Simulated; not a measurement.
Reactions of CH$_{7}$FN$_{2}$Si (`C[Si](N)(N)F`).

Isolated molecules relaxed with PBE0-D4/def2-TZVP; ΔE leaves out vibrations. CCSD(T)/CBS adds triple-zeta CCSD(T) − MP2 to the extrapolated MP2 energy (def2 sets, frozen cores). This one scheme is used for every species. DFT in def2-TZVPP. B3LYP here is the variant with VWN-RPA as its local correlation; programs differ in this. Triplets are unrestricted, without spin–orbit coupling. Elements past krypton have def2 core potentials. For Y outer-core shells are correlated without core-valence functions, which leaves a few kJ/mol of doubt a bond. One conformer a species, not always the lowest.

| reaction | ωB97X-V (kJ/mol) | B3LYP-D4 (kJ/mol) |
| --- | --- | --- |
| `C[Si](N)(N)F` + `CN(BF)CF` → `N[Si](N)(F)CF` + `CN(C)BF` | 53 | 49 |
| `C[Si](N)(N)F` + SiH₄ → `C[Si](N)(N)[SiH3]` + H–F | 181 | 179 |
| `C[Si](N)(N)F` + disilane → `C[Si](N)(N)[SiH3]` + `F[SiH3]` | 54 | 52 |
| `C[Si](N)(N)F` + `C[O][Y]([NH2])[O]C` → `N[Si](N)(N)F` + `C[O][Y]([CH3])[O]C` | 61 | 61 |
| `C[Si](N)(N)F` → `CN[SiH](N)F` | 86 | 86 |
| `C[Si](N)(N)F` → `C[Si]F` + `NN` | 517 | 505 |
| `C[Si](N)(N)F` + `NC(N)(O)F` → `C[Si](N)(O)F` + `NC(N)(N)F` | -40 | -41 |
| `C[Si](N)(N)F` + PH₃ → `C[Si](N)(F)P` + NH₃ | 49 | 50 |
| `C[Si](N)(N)F` → fluoromethane + `N[Si]N` | 390 | 373 |
| `C[Si](N)(N)F` → `[CH2]` (triplet) + `N[SiH](N)F` | 494 | 477 |

(1) Give the CCSD(T)/CBS values in the same order. (An estimate is asked.)

Largest T1 diagnostic: 0.014, for `C[O][Y]([CH3])[O]C`.

## Answers

(1) Computed: 53, 176, 52, 60, 90, 522, -43, 49, 392, 484 kJ/mol.

Wall-clock times of runs on species here (2 to 15 atoms): PBE0-D4/def2-TZVPP single point (25 runs), 0.15 to 14 s each on 2 to 4 threads, plus one NVIDIA H100 GPU for 3 of the runs; PBE0-D4/def2-TZVP vibrational analysis (21 runs), 1.2 s to 5.9 min each on 2 to 4 threads. They ran on various AMD EPYC, Arm Neoverse and Intel Xeon processors (where recorded). Some hosts and some GPUs were shared, and the program was a development build.
